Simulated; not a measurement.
Isolated molecules relaxed with PBE0-D4/def2-TZVP; ΔE leaves out vibrations. CCSD(T)/CBS adds triple-zeta CCSD(T) − MP2 to the extrapolated MP2 energy (def2 sets, frozen cores). This one scheme is used for every species. DFT in def2-TZVPP. B3LYP here is the variant with VWN-RPA as its local correlation; programs differ in this. One conformer a species, not always the lowest.

Consider the formal exchange of groups at a B–N bond: `CCB(N)O` + `SBCl` → `CCB(O)BCl` + `NS`.

| level | ΔE (kcal/mol) |
| --- | --- |
| B3LYP-D4 | 75.8 |
| ωB97X-V | 74.4 |
| B2PLYP | 77.1 |
| MP2/def2-TZVPP | 79.6 |

Problem. What does CCSD(T)/CBS give? (An estimate is asked.)

Solution. Computed: +76.0 kcal/mol. The listed levels differ from it by -0.2, -1.6, 1.1, 3.6 kcal/mol.

Largest T1 diagnostic among the species: 0.013.

From PBE to PBE0 (25 % exact exchange), in def2-TZVPP and without D4, ΔE moves by +1.4 kcal/mol. Leaving LDA and LC-ωPBE aside and taking each functional with its dispersion term where it has one, the values, not all of them listed here, spread over 4.7 kcal/mol, from revPBE-D4 to r2SCAN0-D4. LDA lies +3.1 kcal/mol from PBE without D4.

CCSD(T)/CBS has its own doubt, a few kJ/mol and more with outer-core shells, so smaller differences from it don't rank the levels.

Wall-clock times of runs on species here (5 to 13 atoms): revPBE-D4/def2-TZVPP single point (4 runs), 0.55 to 1.8 s each; PBE0-D4/def2-TZVP vibrational analysis (4 runs), 9 s to 2.8 min each. They ran on 2 to 4 threads of AMD EPYC 7R13 (where recorded). Some hosts were shared with other jobs. The program was a development build.
